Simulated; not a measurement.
## Abstraction of H: C3H9N + CHBrF → C3H8N + CH2BrF

Species: C3H9N `CN(C)C`, singlet; CHBrF `F[CH]Br`, doublet; C3H8N `[CH2]N(C)C`, doublet; CH2BrF (bromofluoromethane) `FCBr`, singlet. A radical takes H: the energy is the difference in strength between two C–H bonds in different surroundings.

Shapes, held fixed at every level: PBE0-D4/def2-TZVP. Flexible molecules stand in one conformer, not always the lowest. Programs: an electronic-structure code. The zero-point and thermal change to 298 K, harmonic and unscaled (PBE0-D4/def2-TZVP), is +1.0 kJ/mol.

```csv
level,kind,ΔH(298 K) (kJ/mol),core time (sum over the molecules)
PBE-D4/def2-TZVPP,GGA,-29.0,30 s
r2SCAN-D4/def2-TZVPP,meta-GGA,-25.4,55 s
B3LYP-D4/def2-TZVPP,global hybrid,-32.1,46 s
r2SCAN0-D4/def2-TZVPP,global hybrid,-24.8,58 s
wB97M-V/def2-TZVPP,range-separated hybrid,-31.2,1.9 min
MP2/def2-SVP,perturbation theory,-20.2,–
MP2/def2-TZVPP,perturbation theory,-26.9,–
```

MP2/def2-TZVPP gives ΔH(298 K) = -26.9 kJ/mol; the levels span -32.1 to -20.2. The median of the levels is -26.9. No measured value is set beside it here. Open shells run unrestricted unless RO is named. Relativity is left out for Br unless named. Correlated rows may include outer-core shells of Br, which these sets cover unevenly. Core time is wall time times threads, on shared x86 and Arm servers, and rough.

Cost: 32 timed runs behind this (inputs of 4 to 13 atoms) took 0.7 s to 2.4 min of wall time each (median 3.9 s), on 2 to 4 threads of Arm Neoverse V2 or Intel Xeon Platinum 8488C (where recorded). Among them: PBE-D4/def2-TZVPP single point (4 runs), 0.8 to 2.6 s each; PBE0-D4/def2-TZVP vibrational analysis (4 runs), 14 s to 2.4 min each. This isn't a like-for-like benchmark. Some hosts were shared, and the program was a development build.
